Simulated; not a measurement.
The same path of BClFHO (5 atoms, charge 0, multiplicity 1) was run twice with different band settings. Lost on the way: B1–Cl2, O3–H4. Made: Cl2–H4.

These are results of UKS B3LYP-D4/def2-SVP, not measurements.

Relaxed end points:

```xyz
5
Properties=species:S:1:pos:R:3
B -0.138 -0.047 0.357
Cl 1.140 -1.278 0.452
O -0.350 0.688 -0.746
H 0.252 0.486 -1.473
F -0.905 0.149 1.411
```

```xyz
5
Properties=species:S:1:pos:R:3
B -0.862 0.571 0.466
Cl 1.657 -1.320 -0.442
O -0.624 0.907 -0.672
H 0.960 -0.390 -1.023
F -1.130 0.231 1.672
```

Common settings: spring 5.0 eV/Å²; optimiser quadratic models (default); start path through a guess of the saddle point; force threshold 0.05 eV/Å; iteration limit 60; end points relaxed.

| run | movable images | climbing image |
| --- | --- | --- |
| 1 | 7 | yes |
| 2 | 3 | no |

(1) What does each run give, and how far can it be trusted?

Results:

(1) Run 1: converged after 13 iterations, highest image 2.338 eV above the first end. A vibrational analysis at the climbing image gives one clearly imaginary mode, 1076i cm⁻¹: a first-order saddle point.
Run 2: converged after 8 iterations, highest image 2.231 eV above the first end. Neighbouring images differ by up to 1.7 eV, so the band resolves the path poorly. No image climbed, so the highest image needn't sit at the top of the path. So few images can step over the top or miss a turn of the path.
The orbitals stay closed-shell, which can raise the energy where a bond breaks towards radicals; this wasn't checked here.

Wall-clock times: B3LYP-D4/def2-SVP relaxation (2 runs, 5 atoms), 10 to 11 s each; B3LYP-D4/def2-SVP vibrational analysis, 22 s; B3LYP-D4/def2-SVP path search (2 runs, 5 atoms), 32 s to 1.9 min each. They ran on 2 threads of Intel Xeon Platinum 8488C (Sapphire Rapids). Launch command: `dft run input.yaml --threads 2 --pin off --max-ram 3072MiB --backend cpu --events-out ev --progress --plain --runs-dir out`. This isn't a like-for-like benchmark. The hosts were shared, and the program was a development build.
